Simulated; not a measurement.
A set of 12 reactions (group exchange), with CCSD(T)/CBS values in kJ/mol:

| reaction | ΔE |
| --- | --- |
| `[SiH3][O][InH][SeH]` + `[F][GeH]([F])[Cl]` → `[F][Ge]([F])([Cl])[SeH]` + `[SiH3][O][InH2]` | 64.9 |
| `O[CH2][GaH][Br]` + `F/C=C/Cl` → `[F][GaH][Br]` + `OC/C=C/Cl` | -174.7 |
| `[CH3][In]([CH3])[SiH3]` + `N/C=C\F` → `[CH3][InH][CH3]` + `N/C=C(\F)[SiH3]` | 27.7 |
| `FC(F)[O][GeH3]` + `C[SiH](C)CO` → `C[SiH](C)[GeH3]` + `OCOC(F)F` | 40.0 |
| `B[SiH](F)BO` + `[AlH3]` → `OB[SiH](F)[AlH2]` + BH₃ | -18.0 |
| `O[CH2][GaH][Br]` + `OC(O)Br` → `[Br][GaH][Br]` + `OCC(O)O` | -195.8 |
| `[F][GeH]1[CH2]O[CH2]1` + `FC1CCC1(F)F` → `[CH2]1O[CH2][GeH2]1` + `F[C@@H]1C[C@@H](F)C1(F)F` | 149.6 |
| `C=CCC=O` + `FBF` → `C=CCB(F)F` + `C=O` | -13.5 |
| `[OH][AlH][CH2][GeH3]` + CH₄ → `[CH3][AlH][CH2][GeH3]` + H₂O | 147.1 |
| `B[SiH2][GeH2][SiH3]` + `CI` → `[SiH3]CI` + `B[SiH2][GeH3]` | 25.6 |
| `C[Si](N)(N)F` + `OC(O)(Cl)Cl` → `N[Si](N)(F)Cl` + `CC(O)(O)Cl` | -155.7 |
| `NB[SiH](F)Cl` + `C/C=C\F` → `C/C(BN)=C\F` + `F[SiH2]Cl` | -38.7 |

Calculated with an electronic-structure code (gas phase, PBE0-D4/def2-TZVP geometries, no zero-point term in ΔE). CCSD(T)/CBS is the MP2 limit (def2-TZVPP, def2-QZVPP) plus CCSD(T) − MP2 in def2-TZVPP, frozen cores. This one scheme is used for every species. Double bonds are as drawn, so ΔE can hold a change between cis and trans. DFT in def2-TZVPP. B3LYP here is the variant with VWN-RPA as its local correlation; programs differ in this. def2 core potentials past Kr. For Br, Ga, Ge, I, In, Se outer-core shells are correlated without core-valence functions, which leaves a few kJ/mol of doubt a bond. Scalar relativity is left out up to krypton. Each species was taken in one conformer, which may not be the lowest. Close contacts that the SMILES don't draw, and that count in the energies: O···Ge 2.44 Å in `[F][GeH]1[CH2]O[CH2]1`.

(1) Give the mean, mean absolute and largest difference (level minus CCSD(T)/CBS, kJ/mol) for: PBE-D4, r2SCAN-D4, B3LYP-D4, ωB97M-V, B2PLYP, PBE, r2SCAN, HF/def2-TZVPP, MP2/def2-TZVPP, SCS-MP2/def2-TZVPP, CCSD/def2-TZVPP, CCSD(T)/def2-TZVPP, HF/CBS(def2), CCSD/CBS(def2). (Best estimate.)

The largest T1 diagnostic in the set is 0.015, for `[SiH3][O][InH2]` (customary mark 0.02).

CCSD(T)/CBS is a level of theory with its own doubt, and the functionals carry their triple-zeta basis error, so these figures describe this set and don't rank the functionals.

Answers

(1) Computed: 
```json
{"level": "PBE-D4", "mean": "2.6", "mean absolute": "8.7", "largest": "15.4"}
{"level": "r2SCAN-D4", "mean": "0.2", "mean absolute": "3.5", "largest": "-8.2"}
{"level": "B3LYP-D4", "mean": "1.5", "mean absolute": "4.2", "largest": "-9.1"}
{"level": "ωB97M-V", "mean": "-0.5", "mean absolute": "3.5", "largest": "-9.2"}
{"level": "B2PLYP", "mean": "0.7", "mean absolute": "2.7", "largest": "9.7"}
{"level": "PBE", "mean": "3.0", "mean absolute": "8.6", "largest": "15.8"}
{"level": "r2SCAN", "mean": "0.3", "mean absolute": "3.5", "largest": "-8.1"}
{"level": "HF/def2-TZVPP", "mean": "-3.9", "mean absolute": "7.6", "largest": "-25.3"}
{"level": "MP2/def2-TZVPP", "mean": "-1.1", "mean absolute": "4.6", "largest": "-12.5"}
{"level": "SCS-MP2/def2-TZVPP", "mean": "-0.8", "mean absolute": "4.7", "largest": "-10.0"}
{"level": "CCSD/def2-TZVPP", "mean": "-1.4", "mean absolute": "2.1", "largest": "-6.6"}
{"level": "CCSD(T)/def2-TZVPP", "mean": "-1.0", "mean absolute": "1.8", "largest": "-5.8"}
{"level": "HF/CBS(def2)", "mean": "-3.8", "mean absolute": "8.4", "largest": "-24.0"}
{"level": "CCSD/CBS(def2)", "mean": "-0.4", "mean absolute": "1.0", "largest": "-3.4"}
```

Wall times of runs on species here (3 to 15 atoms): PBE-D4/def2-TZVPP single point (47 runs), 0.25 to 3.9 s each on 2 to 8 threads, plus one NVIDIA H100 GPU for one of the runs; B3LYP-D4/def2-TZVPP single point (47 runs), 0.25 to 8.5 s each on 2 to 8 threads, plus one NVIDIA H100 GPU for one of the runs; CCSD(T)/def2-QZVPP single point (8 runs), 1.4 to 63 s each on 2 to 4 threads, plus one NVIDIA H100 GPU for one of the runs; wB97M-V/def2-TZVPP single point (47 runs), 0.55 to 19 s each on 2 to 8 threads, plus one NVIDIA H100 GPU for one of the runs; PBE0-D4/def2-TZVP relaxation (47 runs), 0.8 s to 2.3 min each on 2 to 8 threads, plus one NVIDIA H100 GPU for one of the runs; CCSD(T)/def2-TZVPP single point (47 runs), 0.3 s to 18 min each on 2 to 8 threads, plus one NVIDIA H100 GPU for one of the runs. They ran on various AMD EPYC, Arm Neoverse and Intel Xeon processors (where recorded). Some hosts and some GPUs were shared, and the program was a development build.
